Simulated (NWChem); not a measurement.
System meant: CH7InO; SMILES of its parts O.[CH3][InH2]

The following NWChem deck was run.

```
start job
memory heap 200 mb stack 900 mb global 1100 mb
geometry units angstroms noautoz
  In    -0.389819     0.134430     0.003866
  H     -1.191440    -0.266422     1.509922
  H     -1.214513    -0.275397    -1.486620
  C      1.276714     1.522549    -0.004702
  H      0.907124     2.553160     0.114401
  H      1.835469     1.467022    -0.950258
  H      1.963148     1.311233     0.828591
  O      0.793637    -1.993230    -0.001289
  H      0.532967    -2.498587     0.778838
  H      0.491132    -2.515076    -0.755027
end
basis spherical
  In library def2-svp
  H library def2-svp
  C library def2-svp
  O library def2-svp
end
ecp
  In library def2-ecp
end
dft
  xc b3lyp
  iterations 4
  mulliken
end
task dft energy
```

End of the output:

```
    Atom       Charge   Shell Charges
 -----------   ------   -------------------------------------------------------
    1 In  21    20.76   1.39  0.54  0.64  0.41  3.03  2.85  1.12  0.57  9.35  0.86
    2 H    1     1.14   0.60  0.52  0.02
    3 H    1     1.14   0.60  0.52  0.02
    4 C    6     6.26   1.96  0.59  0.35  1.85  1.48  0.04
    5 H    1     0.97   0.63  0.27  0.07
    6 H    1     0.97   0.63  0.27  0.07
    7 H    1     0.97   0.63  0.27  0.07
    8 O    8     8.00   1.97  0.85  0.57  2.70  1.89  0.02
    9 H    1     0.89   0.55  0.16  0.17
   10 H    1     0.89   0.55  0.16  0.17

 center of mass
 --------------
 x =  -0.12023774 y =   0.03672792 z =  -0.00045817

 moments of inertia (a.u.)
 ------------------
         443.219420568823          -0.000000000000          -0.000000000000
          -0.000000000000         231.040610664013          -0.000000000000
          -0.000000000000          -0.000000000000         621.934984127072

     Multipole analysis of the density
     ---------------------------------

     L   x y z        total         alpha         beta         nuclear
     -   - - -        -----         -----         ----         -------
     0   0 0 0     -0.000000    -21.000000    -21.000000     42.000000

     1   1 0 0      0.284155     -9.362326     -9.362326     19.008807
     1   0 1 0     -1.299711      3.421128      3.421128     -8.141967
     1   0 0 1      0.011994      0.001672      0.001672      0.008650

     2   2 0 0    -32.082035    -70.089429    -70.089429    108.096823
     2   1 1 0     -1.604081     -9.615889     -9.615889     17.627696
     2   1 0 1      0.066982     -0.006210     -0.006210      0.079402
     2   0 2 0    -20.393072   -133.076712   -133.076712    245.760351
     2   0 1 1     -0.059701     -0.006758     -0.006758     -0.046186
     2   0 0 2    -30.499543    -28.229394    -28.229394     25.959246

 ------------------------------------------------------------------------
 dft energy failed                                                                                  0
 ------------------------------------------------------------------------
 ------------------------------------------------------------------------
  current input line :
    29: task dft energy
 ------------------------------------------------------------------------
 ------------------------------------------------------------------------
 This type of error is most commonly associated with calculations not reaching convergence criteria
 ------------------------------------------------------------------------
 For more information see the NWChem manual at https://nwchemgit.github.io

0:dft energy failed:Received an Error in Communication
```

Q: Can this run be used? If not, why, and what is the fix?

A: Convergence was not reached. Cause: the SCF was allowed too few iterations. This input runs:
```
start job
memory heap 200 mb stack 900 mb global 1100 mb
geometry units angstroms noautoz
  In    -0.389819     0.134430     0.003866
  H     -1.191440    -0.266422     1.509922
  H     -1.214513    -0.275397    -1.486620
  C      1.276714     1.522549    -0.004702
  H      0.907124     2.553160     0.114401
  H      1.835469     1.467022    -0.950258
  H      1.963148     1.311233     0.828591
  O      0.793637    -1.993230    -0.001289
  H      0.532967    -2.498587     0.778838
  H      0.491132    -2.515076    -0.755027
end
basis spherical
  * library def2-svp
end
ecp
  In library def2-ecp
end
dft
  xc b3lyp
  iterations 150
  mulliken
end
task dft energy
```
It converges to -307.62721 Ha (B3LYP/def2-SVP with def2 effective core potentials on In).
